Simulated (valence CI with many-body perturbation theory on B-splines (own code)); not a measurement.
# Valence orbitals of Bk⁵⁸⁺

Calculated by configuration interaction combined with many-body perturbation theory (CI+MBPT): three valence electrons over a frozen Dirac-Fock core [Kr], radial functions for each j: 7 s, 7 p, 8 d, 6 f, 4 g, 1 h, with the one-electron correlation potential Σ1, the two-electron term Σ2, the three-electron term Σ3, Breit, model QED; selected CI, second order for the rest, scaled by the run's own slope (own B-spline code, finite nucleus).

The last digits are not significant, and no measured levels were compared; by estimate large intervals hold to a few tenths of a per cent, small ones and those within an open d or f shell to about a per cent. Excitations out of the core, of the other parity, are not computed and may begin above about 199 eV (a cautious bound); beyond it only levels of the ground parity were kept, without lifetimes.

These are the spectroscopic orbitals of the CI (the correlating ones are not listed), shaped by the core and the other valence electrons. h is the expectation value of the core's Dirac-Fock operator, without the valence repulsion; Σ1 is computed up to l = 3 at one energy for each symmetry, that of its lowest orbital but kept below the first core excitation, so for empty shells it is not the orbital's own correlation shift; Breit and QED include the response of the core.

| Orbital | h (hartree) | Σ1 (cm⁻¹) | Breit (cm⁻¹) | QED (cm⁻¹) | ⟨r⟩ (bohr) |
| --- | --- | --- | --- | --- | --- |
| 5s1/2 | -100.58 | -13441 | 18733 | 13999 | 0.4652 |
| 6s1/2 | -66.051 | -5434 | 9845 | 7522 | 0.7068 |
| 7s1/2 | -46.731 | -2862 | 5722 | 4480 | 0.9999 |
| 5p1/2 | -97.498 | -14052 | 28720 | 1904 | 0.4648 |
| 6p1/2 | -64.365 | -5834 | 15435 | 1046 | 0.7101 |
| 7p1/2 | -45.711 | -3113 | 8989 | 631 | 1.007 |
| 5p3/2 | -90.849 | -11151 | 14409 | 2530 | 0.5010 |
| 6p3/2 | -60.777 | -4887 | 7948 | 1411 | 0.7534 |
| 7p3/2 | -43.551 | -2674 | 5473 | 860 | 1.058 |
| 4d3/2 | -142.55 | -26056 | 28453 | -1936 | 0.2804 |
| 5d3/2 | -86.24 | -13149 | 12885 | -702 | 0.4929 |
| 6d3/2 | -58.254 | -6084 | 7068 | -365 | 0.7540 |
| 4d5/2 | -139.58 | -24436 | 17989 | -457 | 0.2878 |
| 5d5/2 | -84.877 | -12735 | 8264 | -55.4 | 0.5017 |
| 6d5/2 | -57.502 | -5841 | 4573 | -12.7 | 0.7646 |
| 4f5/2 | -128.76 | -50466 | 10672 | -2050 | 0.2585 |
| 5f5/2 | -80.149 | -12984 | 4835 | -799 | 0.4809 |
| 4f7/2 | -127.84 | -41799 | 4060 | -1388 | 0.2617 |
| 5f7/2 | -79.712 | -12145 | 1934 | -497 | 0.4844 |
| 5g7/2 | -76.169 |  | 150 | -415 | 0.4420 |
| 5g9/2 | -75.998 |  | -686 | -278 | 0.4439 |

Among the shells of the start configuration 4d3, Σ1 is largest in size for 4d3/2, where it is 0.083 % of h.

Lowest root of each symmetry, sizes in configuration state functions:

```tsv
J	Parity	Roots	Reference	Variational	Second order	Change by selected CI (cm⁻¹)	Change by second order (cm⁻¹)
1/2	even	2	59	2156	2454	-2884	-1
3/2	even	5	104	4025	4259	-3119	-1
5/2	even	5	126	4843	5506	-2177	-1
7/2	even	3	123	4505	6077	-2692	-2
9/2	even	3	107	3844	5530	-2626	-1
11/2	even	1	75	2589	4694	-2606	-1
1/2	odd	2	71	3355	2257	-2596	0
3/2	odd	3	126	5839	5727	-3834	-1
5/2	odd	4	150	6790	8044	-4164	-1
7/2	odd	4	150	6787	3817	-1942	-1
9/2	odd	3	128	5936	3427	-2030	-1
11/2	odd	2	95	4858	2446	-2373	-2
```

Cost: the run behind this took 37 s on one thread of Intel Xeon at 2.3 GHz. The host was shared with other jobs, which can slow a run.
